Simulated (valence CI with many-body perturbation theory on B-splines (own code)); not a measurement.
Forbidden lines of Ts¹¹¹⁺

Level of theory: configuration interaction combined with many-body perturbation theory (CI+MBPT): four valence electrons over a frozen Dirac-Fock core [He], radial functions for each j: 11 s, 11 p, 9 d, 7 f, 5 g, 2 h, 1 i, with the one-electron correlation potential Σ1, the two-electron term Σ2, the three-electron term Σ3, Breit, model QED; selected CI, second order for the rest (own B-spline code, finite nucleus).

The last digits are not significant, and no measured levels were compared; by estimate large intervals hold to a few tenths of a per cent, small ones and those within an open d or f shell to about a per cent. Among the levels kept, up to 300 cm⁻¹ of a level comes from second order outside the variational space, and about a tenth of that is noise between levels of different J, which matters for small intervals. The start configuration was taken from a lighter ion of the sequence.

Lines 1 to 29 of 29 in falling wavelength, among levels below 47770 eV, chosen from the decays that carry over 1 % of a level's rate. Wavelengths and rates use the calculated energies. Electric multipoles are in the length gauge, E1 and E2 with the static RPA response of the core. S is in atomic units (e²a₀⁴ for E2 and M2, e²a₀⁶ for E3), for M1 in squared Bohr magnetons. Weak lines are less certain than strong ones. Lines between different terms over intervals too small for the method are left out, as are lines whose strength nearly cancels.

Levels are named by their leading jj configuration (3d3/2^4 stands for four electrons in 3d with j = 3/2), which in mixed levels can hold well under half, so a name can repeat and another be missing. Letters in brackets count levels of one name in rising energy.

| λ vac (Å) | Upper | Lower | Type | A (s⁻¹) | S (a.u.) |
| --- | --- | --- | --- | --- | --- |
| 0.8558 | (2s^2 2p1/2 2p3/2) J=1 | (2s^2 2p1/2^2) J=0 | M1 | 1.45e+13 | 1.01e+00 |
| 0.8557 | (2s 2p1/2 2p3/2^2) J=2 [a] | (2s 2p1/2^2 2p3/2) J=2 | M1 | 1.70e+13 | 1.97e+00 |
| 0.8555 | (2s^2 2p1/2 2p3/2) J=2 | (2s^2 2p1/2^2) J=0 | E2 | 6.68e+11 | 1.37e-06 |
| 0.8455 | (2s^2 2p3/2^2) J=2 | (2s^2 2p1/2 2p3/2) J=2 | M1 | 1.11e+13 | 1.24e+00 |
| 0.8455 | (2s^2 2p3/2^2) J=2 | (2s^2 2p1/2 2p3/2) J=2 | E2 | 1.21e+12 | 2.34e-06 |
| 0.8452 | (2s^2 2p3/2^2) J=2 | (2s^2 2p1/2 2p3/2) J=1 | M1 | 1.10e+13 | 1.23e+00 |
| 0.8380 | (2s^2 2p3/2^2) J=0 | (2s^2 2p1/2 2p3/2) J=2 | E2 | 1.80e+12 | 6.63e-07 |
| 0.8377 | (2s^2 2p3/2^2) J=0 | (2s^2 2p1/2 2p3/2) J=1 | M1 | 2.25e+13 | 4.91e-01 |
| 0.8362 | (2s 2p3/2^3) J=2 | (2s 2p1/2 2p3/2^2) J=2 [a] | M1 | 1.77e+13 | 1.92e+00 |
| 0.8292 | (2s 2p1/2^2 2p3/2) J=2 | (2s^2 2p1/2^2) J=0 | M2 | 1.99e+11 | 3.49e-07 |
| 0.6047 | (2s 2p1/2^2 3p1/2) J=0 | (2s 2p1/2^2 2p3/2) J=1 | M1 | 8.34e+12 | 6.84e-02 |
| 0.6000 | (2s^2 2p1/2 3p1/2) J=1 | (2s^2 2p1/2 2p3/2) J=2 | E2 | 1.66e+13 | 3.46e-06 |
| 0.6000 | (2s^2 2p1/2 3p1/2) J=1 | (2s^2 2p1/2 2p3/2) J=2 | M1 | 7.11e+12 | 1.71e-01 |
| 0.5999 | (2s^2 2p1/2 3p1/2) J=1 | (2s^2 2p1/2 2p3/2) J=1 | E2 | 1.66e+13 | 3.46e-06 |
| 0.5999 | (2s^2 2p1/2 3p1/2) J=1 | (2s^2 2p1/2 2p3/2) J=1 | M1 | 1.43e+12 | 3.43e-02 |
| 0.5994 | (2s 2p1/2^2 3p1/2) J=0 | (2s 2p1/2^2 2p3/2) J=2 | E2 | 3.33e+13 | 2.30e-06 |
| 0.5959 | (2s^2 2p1/2 3p1/2) J=0 | (2s^2 2p1/2 2p3/2) J=2 | E2 | 3.26e+13 | 2.19e-06 |
| 0.5958 | (2s^2 2p1/2 3p1/2) J=0 | (2s^2 2p1/2 2p3/2) J=1 | M1 | 8.07e+12 | 6.32e-02 |
| 0.5000 | (2s 2p1/2^2 3p3/2) J=2 | (2s 2p1/2^2 2p3/2) J=1 | E2 | 6.97e+12 | 9.73e-07 |
| 0.4964 | (2s 2p1/2^2 3p3/2) J=2 | (2s 2p1/2^2 2p3/2) J=2 | E2 | 1.67e+13 | 2.25e-06 |
| 0.4960 | (2s^2 2p1/2 3p3/2) J=2 | (2s^2 2p1/2 2p3/2) J=2 | E2 | 1.67e+13 | 2.24e-06 |
| 0.4959 | (2s^2 2p1/2 3p3/2) J=1 | (2s^2 2p1/2 2p3/2) J=2 | E2 | 1.20e+13 | 9.63e-07 |
| 0.4959 | (2s^2 2p1/2 3p3/2) J=2 | (2s^2 2p1/2 2p3/2) J=1 | E2 | 7.23e+12 | 9.67e-07 |
| 0.4958 | (2s^2 2p1/2 3p3/2) J=1 | (2s^2 2p1/2 2p3/2) J=1 | E2 | 1.21e+13 | 9.68e-07 |
| 0.3527 | (2s^2 2p1/2 3p1/2) J=1 | (2s^2 2p1/2^2) J=0 | M1 | 5.44e+11 | 2.66e-03 |
| 0.3140 | (2s^2 2p1/2 3p3/2) J=2 | (2s^2 2p1/2^2) J=0 | E2 | 2.32e+13 | 3.15e-07 |
| 0.3139 | (2s^2 2p1/2 3p3/2) J=1 | (2s^2 2p1/2^2) J=0 | M1 | 9.46e+12 | 3.25e-02 |
| 0.3096 | (2s 2p1/2^2 3d3/2) J=2 | (2s^2 2p1/2^2) J=0 | E2 | 2.35e+14 | 2.98e-06 |
| 0.3033 | (2s 2p1/2^2 3d5/2) J=2 | (2s^2 2p1/2^2) J=0 | E2 | 3.70e+14 | 4.23e-06 |

Run time: the calculation behind this took 2.4 min of wall time on one thread of Arm Neoverse V2. The host was shared with other jobs, which can slow a run.
